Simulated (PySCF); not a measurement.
C₂H₇O₂ (SMILES OCC[OH2+]), charge +1, singlet, geometry from GFN2-xTB. Base run: MP2/STO-3G in PySCF.

The PySCF input:
```python
from pyscf import gto, scf, mp

mol = gto.M(
    atom='''
O     0.94252506   -0.38730969   -0.86405071
C     0.65499837    0.80417512   -0.13431585
C    -0.77264665    0.57361480    0.38757397
O    -0.82302888   -0.85937668    0.64821064
H     1.88719062   -0.47366135   -1.03570169
H     1.35686075    0.92709107    0.69543078
H     0.69795534    1.68283732   -0.78062733
H    -0.96521261    1.10967969    1.31661985
H    -1.51192339    0.84950994   -0.36536526
H    -0.03789511   -1.13539028   -0.01681437
H    -1.67705524   -1.25331484    0.39363000
''',
    basis='sto-3g',
    charge=1,
    verbose=3,
)

mf = scf.RHF(mol)
mf.kernel()

pt = mp.MP2(mf)
pt.kernel()
print('E(MP2) = %.10f' % pt.e_tot)
```

The base run was repeated with changes; each row names its change, and settings that it needs were set with it.

```
change                        ΔE vs base (kcal/mol)  SCF-reference <S^2>  SCF cycles
----------------------------  ---------------------  -------------------  ----------
base                                          0.000                0.000           9
charge = 3; multiplicity = 1                    [?]                0.000          18
reference = unrestricted                      0.000                0.000          10
charge = 2; multiplicity = 2                  333.5                0.757          15
charge = 1; multiplicity = 3                    [?]                  [?]          21
charge = 0; multiplicity = 2                   88.6                0.765          16
charge = 1; multiplicity = 5                  529.7                6.016          24
charge = 2; multiplicity = 4                  635.3                3.759          25
```

**Question.** Fill in the missing entries.

**Answer.** 
- charge = 3; multiplicity = 1, ΔE vs base (kcal/mol): 911.8
- charge = 1; multiplicity = 3, ΔE vs base (kcal/mol): 237.4
- charge = 1; multiplicity = 3, SCF-reference <S^2>: 2.007

Open shells are given as the SCF converged; they aren't shown to be the lowest states, and a large step between rows can be another state.

All states are at the same geometry, so the differences are vertical. Another spin state of an ion may lie lower. Anions depend strongly on diffuse functions, and one that lies above the neutral species isn't bound at this level. A row whose <S^2> is well above S(S+1) is a mixture of spin states.
